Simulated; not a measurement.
Ts, 117 electrons, occupied as [Rn] 5f14 6d10 7s2 7p5 (a chosen configuration; the ground configuration is not known). Calculated with a radial shooting solver on a logarithmic mesh with Libxc functionals: scalar-relativistic Kohn-Sham, exchange-only PBE, spin-polarised, spherical densities, finite nucleus; open shells are filled with parallel spins first (spin-orbit coupling, left out, can overturn this in heavy ions); Fermi nuclear charge, rms radius 6.13 fm (estimated from 0.836 A^(1/3) + 0.57 fm).

Local quantities along the radius. ELF = 1/(1 + alpha^2) is the electron localisation function; alpha = (tau - tau_W)/tau_unif compares the Pauli kinetic energy density with that of the uniform gas (summed over spins); -r V(r) is the screened charge that the Kohn-Sham potential of spin up presents (atomic units); r v_xc is r times the local exchange-correlation potential of spin up (hartree bohr); 4 pi r^2 rho is in e/bohr. tau is taken from the large components.

r (bohr)     ELF    alpha  -r V(r)   r v_xc  4 pi r^2 rho
0.0008151  1.000  0.01421    116.2  -0.2145         75.58
0.001114   1.000  0.01936    115.9  -0.2450         98.78
0.001533   0.999  0.02801    115.5  -0.2825         125.8
0.002112   0.998  0.04342    114.9  -0.3256         153.6
0.002908   0.995  0.07349    114.1  -0.3718         177.5
0.004005   0.981   0.1388    113.1  -0.4168         190.9
0.005471   0.923   0.2891    111.8  -0.4540         188.5
0.007535   0.699   0.6558    110.1  -0.4817         172.0
0.01038    0.388    1.257    107.9  -0.5022         156.3
0.01429    0.365    1.319    105.0  -0.5564         166.7
0.01968    0.616   0.7902    101.4  -0.6991         211.1
0.0271     0.759   0.5632    96.93  -0.8311         248.6
0.03702    0.614   0.7934    91.56  -0.8784         229.3
0.05099    0.348    1.368    84.95  -0.8865         196.3
0.07021    0.568   0.8724    77.29   -1.092         231.7
0.09669    0.668   0.7044    68.56   -1.237         239.5
0.1332     0.354    1.349    58.96   -1.178         176.6
0.1819     0.589   0.8358    49.29   -1.414         193.0
0.2505     0.636   0.7558    39.49   -1.470         158.6
0.345      0.299    1.532    30.31   -1.246         85.23
0.4751     0.641   0.7492    22.07   -1.499         86.09
0.6543     0.501   0.9975    14.98   -1.407         56.10
0.8939     0.476    1.049    9.777   -1.290         31.91
1.231      0.556   0.8939    5.976   -1.208         18.68
1.695      0.455    1.094    3.456   -1.044         8.880
2.334      0.500    1.001    1.971  -0.9347         4.131
3.215      0.579   0.8533    1.127  -0.7928         1.769
4.392      0.425    1.163   0.6573  -0.5842        0.5363
6.048      0.106    2.899   0.4785  -0.4702       0.08748
8.329      0.005    13.89   0.2735  -0.2731      0.005991

On this mesh the ELF has minima near r = 0.012, 0.051, 0.13, 0.34, 0.77, 2.0 bohr, which separate the shells, and maxima near 0.027 (0.76), 0.082 (0.68), 0.21 (0.70), 0.48 (0.64), 1.2 (0.56), 3.2 (0.58).

Time and hardware: the run behind this took 0.5 s of wall time on one thread of Arm Neoverse N1. The host was shared with other jobs.
